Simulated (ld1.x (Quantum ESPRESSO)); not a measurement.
## praseodymium: TM pseudisation with PBE, scalar-relativistic reference atom.

```
Element                 : Pr (Z = 59)
Generator               : ld1.x (Quantum ESPRESSO) 7.5
Type                    : norm-conserving Troullier–Martins (Kleinman–Bylander form)
Functional              : PBE
Relativity              : scalar-relativistic
Frozen core             : [Kr] 4d10 4f2
Valence charge          : 11
Reference configuration : 5s2 5p6 5d1.5 6s1.5 6p0
Partial waves           : 5p (bound): rc 2.00 bohr; 5d (bound): rc 3.15 bohr; 5s (bound): rc 1.55 bohr
Local potential         : the s channel
Core correction         : none
```

Occupied shells without a wave of their own: 6s. They enter only through the test configuration that unscreens the potential.

Calculated quality:

```json
{"Cutoffs needed": "50 Ry and 90 Ry (the cutoffs (Ry, on a coarse ladder) from which the occupation-weighted sum of valence levels, in a spherical-Bessel basis at the reference potential, stays within 10 and 1 mRy of its value at 400 Ry)", "Ghost test": "no extra level below or beside the all-electron valence levels (p, d, s, f tested) (spherical-Bessel basis up to 400 Ry, 20 bohr box)", "Largest excitation error": "-249 meV (all-electron minus pseudo) for 5s2 5p6 5d0 6s0 6p0, out of 7 test configurations"}
```

Generation and tests took about 2.6 s on one core of a shared server CPU.
